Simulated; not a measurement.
Reactions of C2H9FSi2, SMILES `C[SiH2]C[SiH2]F`.

Calculated with an electronic-structure code (gas phase, PBE0-D4/def2-TZVP geometries, no zero-point term in ΔE). CBS: MP2 limit from def2 TZ/QZ plus the TZ coupled-cluster correction, frozen cores. This one scheme is used for every species. DFT in def2-TZVPP. No spin–orbit coupling; open shells (•) take unrestricted orbitals. Elements past krypton have def2 core potentials. For As, Ge, Te outer-core shells are correlated without core-valence functions, which leaves a few kJ/mol of doubt a bond. Scalar relativity is left out up to krypton. One conformer a species, not always the lowest.

```csv
reaction,ωB97X-V (kcal/mol),B2PLYP (kcal/mol)
`C[SiH2]C[SiH2]F` → `[CH3]`• + `F[SiH2]C[SiH2]`•,96.5,91.3
`C[SiH2]C[SiH2]F` + `O[AsH2]` → `C[SiH2][AsH]O` + `C[SiH2]F`,-5.1,-5.7
`C[SiH2]C[SiH2]F` + `CBS` → `CBS[SiH2]C` + `C[SiH2]F`,-12.1,-12.5
`C[SiH2]C[SiH2]F` + H₂Te → `F[SiH2]C[TeH]` + `C[SiH3]`,10.5,9.5
`C[SiH2]C[SiH2]F` → `C[SiH2][SiH2]F` + `[CH2]` (triplet),121.1,116.8
`C[SiH2]C[SiH2]F` + `BCB` → `BCB[SiH2]F` + `C[SiH2]C`,7.5,7.6
`C[SiH2]C[SiH2]F` + `F[SiH](F)F` → `F[SiH2]C[SiH2]F` + `C[SiH](F)F`,1.8,2.1
`C[SiH2]C[SiH2]F` → `F[SiH2]CC[SiH3]`,16.5,17.3
`C[SiH2]C[SiH2]F` → `CC[SiH](F)[SiH3]`,14.5,15.4
`C[SiH2]C[SiH2]F` + `C[CH2][GeH3]` → `CC[SiH2]F` + `C[SiH2][CH2][GeH3]`,0.9,1.1
```

Question: Give the CCSD(T)/CBS values in the same order. (Best estimate.)

Answer: the program gave: 95.6, -5.2, -12.6, 8.8, 119.7, 8.1, 2.7, 17.2, 15.7, 0.9 kcal/mol.

Largest T1 diagnostic: 0.013, for `CBS`.

Wall times of runs on species here (3 to 14 atoms): PBE0-D4/def2-TZVPP single point (24 runs), 0.25 to 4.7 s each on 2 to 4 threads, plus one NVIDIA H100 GPU for one of the runs; PBE0-D4/def2-TZVP vibrational analysis (21 runs), 1.5 s to 4.5 min each on 2 to 4 threads, plus one NVIDIA H100 GPU for one of the runs. They ran on various AMD EPYC, Arm Neoverse and Intel Xeon processors (where recorded). Some hosts and some GPUs were shared, so the times are rough. The program was a development build.
